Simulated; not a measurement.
Spin polarisation of the 6d4 shell in Bh3+. Start: [Rn] 5f14 6d(up 2, down 2); electrons of 6d are moved from spin down to spin up, other shells keep equal spins. Calculated with a radial shooting solver on a logarithmic mesh with Libxc functionals: scalar-relativistic Kohn-Sham, r2SCAN, spin-polarised, spherical densities, finite nucleus; meta-GGA in the generalised Kohn-Sham scheme; Fermi nuclear charge, rms radius of each element as measured or else 0.836 A^(1/3) + 0.57 fm.

\begin{tabular}{lrrrrrr}
moment (Bohr magnetons) & E - E(0) (eV) & e(6d up) (eV) & e(6d down) (eV) & 5f down minus up (eV) & 6p down minus up (eV) & 6s down minus up (eV) \\ \hline
0 & 0.000 & -30.735 & -30.735 & 0.000 & 0.000 & 0.000 \\
1 & -0.236 & -31.181 & -30.237 & 0.134 & 0.663 & 0.275 \\
2 & -0.947 & -31.579 & -29.674 & 0.270 & 1.324 & 0.548 \\
3 & -2.148 & -31.933 & -29.018 & 0.408 & 1.980 & 0.818 \\
4 & -3.893 & -32.248 & -28.083 & 0.553 & 2.631 & 1.082 \\
\end{tabular}

At moment 4 the spin-polarisation energy is -3.893 eV and the 6d exchange splitting 4.165 eV, that is 1.041 eV per Bohr magneton; E = -I m^2/4 would give I = 0.973 eV.

Run times: 5 timed runs behind this took 0.39 to 0.4 s of wall time each (median 0.39 s), on one thread (processor not recorded).
